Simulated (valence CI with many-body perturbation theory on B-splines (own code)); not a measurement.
## E1 transitions of Th57+

Level of theory: configuration interaction combined with many-body perturbation theory (CI+MBPT): five valence electrons over a frozen Dirac-Fock core [Ar] 3d10, radial functions for each j: 11 s, 11 p, 10 d, 8 f, 5 g, 2 h, with the one-electron correlation potential Σ1, the two-electron term Σ2, the three-electron term Σ3, Breit, model QED; selected CI, second order for the rest, scaled by the run's own slope (own B-spline code, finite nucleus).

No measured spectrum was set against this ion. As an estimate, large intervals hold to a few tenths of a per cent, small ones and those within an open d or f shell to about a per cent. Among the levels kept, up to 2000 cm⁻¹ of a level comes from second order outside the variational space, and about a tenth of that is noise between levels of different J, which matters for small intervals.

Lines 151 to 200 of 577 in falling wavelength, among levels below 74.558 Ry, chosen from the strongest by gf and those to the six lowest levels. Wavelengths and rates use the calculated energies. Electric multipoles are in the length gauge, E1 and E2 with the static RPA response of the core. Weak lines are less certain than strong ones. Lines between different terms over intervals too small for the method are left out, as are lines whose strength nearly cancels. Where a level lies close to another of its J and parity, the split of strength between their lines is uncertain. The highest levels of a list are the least certain.

Levels are named by their leading jj configuration (3d3/2^4 stands for four electrons in 3d with j = 3/2), which in mixed levels can hold well under half, so a name can repeat and another be missing. Letters in brackets count levels of one name in rising energy.

| λ vac (nm) | Upper | Lower | A (s⁻¹) | S (a.u.) |
| --- | --- | --- | --- | --- |
| 4.719 | (4s 4p1/2^2 4p3/2 4d5/2) J=3/2 [a] | (4s 4p1/2^2 4p3/2^2) J=3/2 | 2.12e+11 | 4.39e-02 |
| 4.707 | (4s 4p1/2^2 4p3/2 4f7/2) J=11/2 | (4s 4p1/2^2 4p3/2 4d5/2) J=9/2 | 3.78e+11 | 2.33e-01 |
| 4.691 | (4s^2 4p1/2 4p3/2 4f7/2) J=9/2 [a] | (4s^2 4p1/2 4p3/2 4d5/2) J=7/2 [a] | 4.48e+11 | 2.28e-01 |
| 4.686 | (4s 4p1/2^2 4d5/2^2) J=5/2 | (4s 4p1/2^2 4p3/2 4d5/2) J=3/2 [b] | 4.19e+11 | 1.28e-01 |
| 4.683 | (4s 4p1/2^2 4d3/2 4d5/2) J=5/2 [b] | (4s 4p1/2^2 4p3/2 4d3/2) J=5/2 [b] | 1.13e+11 | 3.45e-02 |
| 4.668 | (4s^2 4p1/2 4p3/2 4f7/2) J=5/2 [b] | (4s^2 4p1/2 4p3/2 4d5/2) J=5/2 [a] | 2.82e+11 | 8.48e-02 |
| 4.664 | (4s 4p1/2^2 4p3/2 4f7/2) J=9/2 [b] | (4s 4p1/2^2 4p3/2 4d5/2) J=7/2 [a] | 2.38e+11 | 1.19e-01 |
| 4.660 | (4s 4p1/2^2 4d3/2 4d5/2) J=3/2 [b] | (4s 4p1/2^2 4p3/2 4d3/2) J=1/2 [b] | 8.30e+10 | 1.66e-02 |
| 4.640 | (4s 4p1/2^2 4p3/2 4f7/2) J=9/2 [a] | (4s 4p1/2^2 4p3/2 4d5/2) J=9/2 | 1.66e+11 | 8.21e-02 |
| 4.630 | (4s^2 4p3/2^2 4d5/2) J=1/2 | (4s^2 4p3/2^3) J=3/2 | 2.62e+11 | 2.57e-02 |
| 4.627 | (4s 4p1/2^2 4p3/2 4f7/2) J=5/2 [b] | (4s 4p1/2^2 4p3/2 4d5/2) J=3/2 [a] | 1.07e+11 | 3.13e-02 |
| 4.623 | (4s 4p1/2^2 4d5/2^2) J=3/2 | (4s 4p1/2^2 4p3/2 4d5/2) J=5/2 [b] | 1.53e+11 | 2.98e-02 |
| 4.609 | (4s^2 4p1/2 4p3/2 4f7/2) J=3/2 | (4s^2 4p1/2 4p3/2 4d5/2) J=3/2 [a] | 3.03e+11 | 5.85e-02 |
| 4.606 | (4s 4p1/2^2 4d5/2^2) J=9/2 | (4s 4p1/2^2 4p3/2 4d5/2) J=7/2 [b] | 4.68e+11 | 2.26e-01 |
| 4.604 | (4s^2 4p1/2 4p3/2 4d5/2) J=3/2 [a] | (4s^2 4p1/2 4p3/2^2) J=5/2 | 4.64e+10 | 8.95e-03 |
| 4.603 | (4s^2 4p1/2 4d5/2^2) J=3/2 | (4s^2 4p1/2 4p3/2 4d5/2) J=1/2 | 5.43e+11 | 1.05e-01 |
| 4.603 | (4s 4p1/2 4p3/2^2 4d5/2) J=3/2 [a] | (4s 4p1/2 4p3/2^3) J=5/2 | 1.66e+11 | 3.19e-02 |
| 4.600 | (4s^2 4p1/2 4d3/2 4d5/2) J=7/2 [a] | (4s^2 4p1/2 4p3/2 4d3/2) J=7/2 | 1.39e+11 | 5.34e-02 |
| 4.597 | (4s^2 4p1/2 4p3/2 4f5/2) J=7/2 [b] | (4s^2 4p1/2 4p3/2 4d5/2) J=7/2 [a] | 1.26e+11 | 4.82e-02 |
| 4.593 | (4s 4p1/2^2 4d3/2 4d5/2) J=7/2 [a] | (4s 4p1/2^2 4p3/2 4d3/2) J=7/2 | 7.15e+10 | 2.74e-02 |
| 4.592 | (4s 4p1/2^2 4d5/2^2) J=7/2 | (4s 4p1/2^2 4p3/2 4d5/2) J=5/2 [b] | 1.18e+12 | 4.50e-01 |
| 4.592 | (4s 4p1/2 4p3/2^2 4d5/2) J=1/2 [a] | (4s 4p1/2 4p3/2^3) J=3/2 [a] | 2.44e+11 | 2.33e-02 |
| 4.591 | (4s^2 4p1/2 4p3/2 4f7/2) J=9/2 [b] | (4s^2 4p1/2 4p3/2 4d5/2) J=7/2 [a] | 5.12e+10 | 2.44e-02 |
| 4.571 | (4s 4p1/2^2 4p3/2 4f7/2) J=7/2 [b] | (4s 4p1/2^2 4p3/2 4d5/2) J=5/2 [a] | 6.18e+10 | 2.33e-02 |
| 4.570 | (4s^2 4p1/2 4d5/2^2) J=3/2 | (4s^2 4p1/2 4p3/2 4d5/2) J=3/2 [b] | 1.00e+11 | 1.89e-02 |
| 4.569 | (4s 4p1/2^2 4d5/2^2) J=3/2 | (4s 4p1/2^2 4p3/2 4d5/2) J=3/2 [b] | 2.91e+11 | 5.48e-02 |
| 4.567 | (4s^2 4p1/2 4d5/2^2) J=5/2 | (4s^2 4p1/2 4p3/2 4d5/2) J=3/2 [b] | 5.38e+11 | 1.52e-01 |
| 4.566 | (4s 4p1/2 4p3/2^2 4d5/2) J=7/2 [b] | (4s 4p1/2 4p3/2^3) J=5/2 | 6.37e+10 | 2.39e-02 |
| 4.560 | (4s^2 4p1/2 4p3/2 4d5/2) J=5/2 [a] | (4s^2 4p1/2 4p3/2^2) J=5/2 | 2.83e+11 | 7.95e-02 |
| 4.553 | (4s 4p1/2^2 4d3/2 4d5/2) J=1/2 | (4s 4p1/2^2 4p3/2 4d3/2) J=1/2 [b] | 4.38e+11 | 4.08e-02 |
| 4.545 | (4s 4p1/2^2 4d3/2 4d5/2) J=5/2 [b] | (4s 4p1/2^2 4p3/2 4d3/2) J=3/2 [b] | 2.07e+11 | 5.77e-02 |
| 4.539 | (4s^2 4p1/2 4d3/2 4d5/2) J=7/2 [b] | (4s^2 4p1/2 4p3/2 4d3/2) J=5/2 [b] | 7.12e+10 | 2.63e-02 |
| 4.539 | (4s^2 4p1/2 4d3/2 4f5/2) J=3/2 | (4s^2 4p1/2 4d3/2^2) J=3/2 | 1.07e+11 | 1.97e-02 |
| 4.537 | (4s^2 4p1/2 4p3/2 4f5/2) J=5/2 [b] | (4s^2 4p1/2 4p3/2 4d3/2) J=3/2 [b] | 1.31e+11 | 3.63e-02 |
| 4.536 | (4s^2 4p1/2 4d3/2 4d5/2) J=9/2 | (4s^2 4p1/2 4p3/2 4d3/2) J=7/2 | 1.96e+11 | 9.03e-02 |
| 4.530 | (4s^2 4p1/2 4p3/2 4f5/2) J=5/2 [a] | (4s^2 4p1/2 4p3/2 4d3/2) J=5/2 [b] | 8.71e+10 | 2.40e-02 |
| 4.526 | (4s^2 4p1/2 4d5/2^2) J=7/2 | (4s^2 4p1/2 4p3/2 4d5/2) J=7/2 [b] | 8.26e+10 | 3.02e-02 |
| 4.524 | (4s^2 4p1/2 4d5/2^2) J=9/2 | (4s^2 4p1/2 4p3/2 4d5/2) J=7/2 [b] | 1.26e+12 | 5.77e-01 |
| 4.520 | (4s 4p1/2^2 4d3/2 4d5/2) J=3/2 [b] | (4s 4p1/2^2 4p3/2 4d3/2) J=3/2 [b] | 2.53e+11 | 4.61e-02 |
| 4.512 | (4s 4p1/2^2 4d5/2^2) J=3/2 | (4s 4p1/2^2 4p3/2 4d5/2) J=1/2 | 4.55e+11 | 8.25e-02 |
| 4.510 | (4s^2 4p1/2 4d5/2^2) J=5/2 | (4s^2 4p1/2 4p3/2 4d5/2) J=7/2 [b] | 1.78e+11 | 4.83e-02 |
| 4.501 | (4s^2 4p1/2 4d5/2^2) J=7/2 | (4s^2 4p1/2 4p3/2 4d5/2) J=5/2 [b] | 1.46e+12 | 5.25e-01 |
| 4.496 | (4s 4p1/2^2 4d3/2 4d5/2) J=9/2 | (4s 4p1/2^2 4p3/2 4d3/2) J=7/2 | 1.50e+11 | 6.71e-02 |
| 4.493 | (4s 4p1/2^2 4p3/2 4f7/2) J=5/2 [b] | (4s 4p1/2^2 4p3/2 4d5/2) J=5/2 [a] | 2.43e+11 | 6.52e-02 |
| 4.493 | (4s^2 4p1/2 4p3/2 4f5/2) J=5/2 [b] | (4s^2 4p1/2 4p3/2 4d3/2) J=5/2 [b] | 6.74e+10 | 1.81e-02 |
| 4.488 | (4s^2 4p1/2 4d5/2^2) J=3/2 | (4s^2 4p1/2 4p3/2 4d5/2) J=5/2 [b] | 1.16e+11 | 2.07e-02 |
| 4.488 | (4s 4p1/2^2 4d5/2^2) J=1/2 | (4s 4p1/2^2 4p3/2 4d5/2) J=3/2 [b] | 7.28e+11 | 6.49e-02 |
| 4.486 | (4s^2 4p1/2 4p3/2 4d5/2) J=3/2 [a] | (4s^2 4p1/2 4p3/2^2) J=3/2 | 3.89e+11 | 6.93e-02 |
| 4.482 | (4s 4p1/2 4p3/2^2 4d5/2) J=5/2 [a] | (4s 4p1/2 4p3/2^3) J=3/2 [a] | 6.92e+10 | 1.84e-02 |
| 4.477 | (4s^2 4p1/2 4d3/2 4d5/2) J=7/2 [a] | (4s^2 4p1/2 4p3/2 4d3/2) J=5/2 [a] | 2.48e+11 | 8.80e-02 |

Run time: the calculation behind this took 5.2 min of wall time on one thread of Arm Neoverse V1. The host was shared with other jobs.
